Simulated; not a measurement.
`C[NH][Ga]([SH])[Cl]` + NH₃ → `[NH2][Ga]([SH])[Cl]` + CH₃NH₂  (ligand exchange at a Ga–N bond)

Gas-phase electronic energies from the program, PBE0-D4/def2-TZVP geometries. CCSD(T)/CBS adds triple-zeta CCSD(T) − MP2 to the extrapolated MP2 energy (def2 sets, frozen cores). This one scheme is used for every species. Functionals use def2-TZVPP. For Ga outer-core shells are correlated without core-valence functions, which leaves a few kJ/mol of doubt a bond. Scalar relativity is left out up to krypton. Each species was taken in one conformer, which may not be the lowest.

`C[NH][Ga]([SH])[Cl]`:

```xyz
10

C     0.032    0.636    1.301
N    -0.207    0.831   -0.108
Ga   -0.110   -0.382   -1.436
S     0.410   -2.493   -1.198
Cl   -0.542    0.316   -3.411
H     0.292   -0.407    1.501
H     0.863    1.248    1.670
H    -0.852    0.865    1.907
H    -0.457    1.774   -0.359
H     0.572   -2.388    0.133
```

NH₃:

Z-matrix (Å, degrees):
```
N
H 1 1.013
H 1 1.013 2 107.1
H 1 1.013 2 107.1 3 -114.5
```

`[NH2][Ga]([SH])[Cl]`:

Z-matrix (Å, degrees):
```
N
Ga 1 1.799
H 1 1.005 2 121.9
H 1 1.005 2 123.5 3 164.5
S 2 2.186 1 123.4 3 -173.7
Cl 2 2.141 1 117.5 3 8.2
H 5 1.343 2 92.5 1 -178.6
```

CH₃NH₂:

Z-matrix (Å, degrees):
```
C
N 1 1.453
H 1 1.092 2 109.4
H 1 1.100 2 115.4 3 -121.6
H 1 1.092 2 109.4 3 116.8
H 2 1.012 1 110.6 3 62.6
H 2 1.012 1 110.6 3 -179.3
```

```json
{"level": "r2SCAN-D4", "ΔE (kJ/mol)": "0.3"}
{"level": "ωB97M-V", "ΔE (kJ/mol)": "-0.9"}
{"level": "r2SCANh", "ΔE (kJ/mol)": "-1.5"}
{"level": "HF/def2-SVP", "ΔE (kJ/mol)": "-7.1"}
{"level": "CCSD(T)/def2-SVP", "ΔE (kJ/mol)": "1.7"}
{"level": "MP2/def2-TZVPP", "ΔE (kJ/mol)": "3.2"}
{"level": "SCS-MP2/def2-QZVPP", "ΔE (kJ/mol)": "1.3"}
{"level": "CCSD/CBS(def2)", "ΔE (kJ/mol)": "0.5"}
```

(1) What does CCSD(T)/CBS give? (Best estimate.)

Largest T1 diagnostic among the species: 0.012.

Answers

(1) Computed: +2.3 kJ/mol. The listed levels differ from it by -2.0, -3.2, -3.8, -9.4, -0.6, 0.9, -1.0, -1.8 kJ/mol.

In def2-TZVPP, CCSD(T) changes the Hartree–Fock value by +10.7 kJ/mol (the triples alone add +1.8 kJ/mol) and MP2 changes it by +11.5 kJ/mol. The D4 term adds +5.3 kJ/mol with B3LYP and +3.2 kJ/mol with PBE0; it sums over pairs of atoms, weighted by their polarisabilities, and B3LYP, whose exchange is more repulsive, gets the larger term. Leaving LDA and LC-ωPBE aside and taking each functional with its dispersion term where it has one, the values, not all of them listed here, spread over 5.3 kJ/mol, from ωB97X-V to BLYP-D4. LDA lies +3.2 kJ/mol from PBE without D4.

B3LYP here is the variant with VWN-RPA as its local correlation; programs differ in this.

CCSD(T)/CBS has its own doubt, a few kJ/mol and more with outer-core shells, so smaller differences from it don't rank the levels.

Wall times of runs on species here (4 to 10 atoms): BLYP-D4/def2-TZVPP single point (4 runs), 0.46 to 8.6 s each; LC-wPBE/def2-TZVPP single point (3 runs), 0.75 to 10 s each; wB97X-V/def2-TZVPP single point (4 runs), 1.9 to 22 s each; wB97M-V/def2-TZVPP single point (4 runs), 1.9 to 34 s each; MP2/def2-QZVPP single point (3 runs), 4.9 to 65 s each; PBE0-D4/def2-TZVP vibrational analysis (4 runs), 7.5 s to 6.8 min each. They ran on 2 to 4 threads of AMD EPYC 7R13 or Intel Xeon at 2.5 GHz (where recorded). Some hosts were shared, and the program was a development build.
